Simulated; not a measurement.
Task: These are the eigenvalues of the occupied orbitals of an atom or ion with whole-number occupations (Ry). All-electron calculation, scalar-relativistic Kohn-Sham, PBE, spin-polarised, spherical densities, finite nucleus; Fermi nuclear charge, rms radius of each element as measured or else 0.836 A^(1/3) + 0.57 fm. Program: a radial shooting solver on a logarithmic mesh with Libxc functionals.

1s up: -10478.22
1s down: -10478.22
2s up: -2025.040
2s down: -2025.039
2p up: -1628.000
2p down: -1627.999
3s up: -524.7340
3s down: -524.7133
3p up: -416.5763
3p down: -416.5542
3d up: -334.4728
3d down: -334.4553
4s up: -140.0722
4s down: -140.0589
4p up: -104.8608
4p down: -104.8497
4d up: -73.57886
4d down: -73.56640
4f up: -41.94546
4f down: -41.92562
5s up: -32.35843
5s down: -32.29749
5p up: -21.07826
5p down: -21.00080
5d up: -10.38132
5d down: -10.29174
6s up: -4.73947
6s down: -4.65930
6p up: -2.16907
6p down: -2.10411
5f up: -0.71378
5f down: -0.62536
7s up: -0.54164
7d up: -0.05777

Which element is it, and in what charge state? The configuration may be excited. Open shells, if any, are filled with parallel spins first.

Result: Z = 100, fermium, charge 0: Fm in [Rn] 5f12 7s1 7d1. The list shows which subshells hold electrons but not how many an open one holds; the 1s level, -5239.1 hartree, gives Z - s = 102.4 by -(Z - s)^2/2, which with screening and relativity narrows Z to a few neighbours, and the depths of the outer levels then fix element, charge and occupations together.

The run behind this needed 0.54 s of wall time on one thread (processor not recorded).
